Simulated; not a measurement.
Anions: PBE0-D4/def2-SVPD single points on relaxed structures, gas phase. The structures are stationary points that may keep the symmetry of their start.

(1) Estimate the order by LUMO (eV), lowest first.
A. tosylate (C7H7O3S⁻) (singlet)
B. bis(oxalato)borate (BC4O8⁻) (singlet)
C. pentafluorobenzenesulfonate (C6SO3F5⁻) (singlet)
D. 2,4-difluorobenzenesulfonate (C6H3F2O3S⁻) (singlet)
E. benzoate (C7H5O2⁻) (singlet)
F. bistriflimide (C2S2NO4F6⁻) (singlet)

(1) B (1.52), C (2.04), D (2.44), A (2.70), E (3.03), F (3.42).

In full:

```json
{"species": "bis(oxalato)borate (BC4O8⁻)", "atoms": "13", "state": "singlet", "geometry": "r2SCAN-D4/def2-SVP", "HOMO (eV)": "-4.67", "LUMO (eV)": "1.52", "gap (eV)": "6.19", "point group (within 0.1 Å)": "D2d"}
{"species": "benzoate (C7H5O2⁻)", "atoms": "14", "state": "singlet", "geometry": "PBE-D4/def2-SVPD", "HOMO (eV)": "-1.94", "LUMO (eV)": "3.03", "gap (eV)": "4.97", "point group (within 0.1 Å)": "C2v"}
{"species": "pentafluorobenzenesulfonate (C6SO3F5⁻)", "atoms": "15", "state": "singlet", "geometry": "PBE-D4/def2-SVP", "HOMO (eV)": "-3.43", "LUMO (eV)": "2.04", "gap (eV)": "5.47", "point group (within 0.1 Å)": "Cs"}
{"species": "bistriflimide (C2S2NO4F6⁻)", "atoms": "15", "state": "singlet", "geometry": "PBE-D4/def2-SVP", "HOMO (eV)": "-4.72", "LUMO (eV)": "3.42", "gap (eV)": "8.14", "point group (within 0.1 Å)": "C2"}
{"species": "2,4-difluorobenzenesulfonate (C6H3F2O3S⁻)", "atoms": "15", "state": "singlet", "geometry": "r2SCAN-D4/def2-SVP", "HOMO (eV)": "-2.95", "LUMO (eV)": "2.44", "gap (eV)": "5.39", "point group (within 0.1 Å)": "Cs"}
{"species": "cyclic bis(sulfonyl)imide (C3S2NO4F6⁻)", "atoms": "16", "state": "singlet", "geometry": "r2SCAN-D4/def2-SVP", "HOMO (eV)": "-4.61", "LUMO (eV)": "3.03", "gap (eV)": "7.64", "point group (within 0.1 Å)": "Cs"}
{"species": "tosylate (C7H7O3S⁻)", "atoms": "18", "state": "singlet", "geometry": "PBE-D4/def2-SVP", "HOMO (eV)": "-2.73", "LUMO (eV)": "2.70", "gap (eV)": "5.43", "point group (within 0.1 Å)": "Cs"}
```

The gap (eV) runs from 4.97 (benzoate) to 8.14 (bistriflimide).

Timing: 19 of the runs behind this (inputs of 13 to 18 atoms) took 3.8 to 68 s of wall time each (median 15 s), on 4 to 6 threads of various Arm Neoverse and Intel Xeon processors. Of these: PBE0-D4/def2-SVP single point (16 atoms), 3.8 s on 6 threads; PBE0-D4/def2-SVPD single point (7 runs, 13 to 18 atoms), 4.9 to 23 s each on 4 to 6 threads; r2SCAN-D4/def2-SVP relaxation (3 runs, 13 to 16 atoms), 15 to 19 s each on 4 to 6 threads; PBE-D4/def2-SVP relaxation (3 runs, 15 to 18 atoms), 9.5 to 68 s each on 4 threads. This isn't a like-for-like benchmark. The hosts were shared, so the times are rough. The program was a development build.
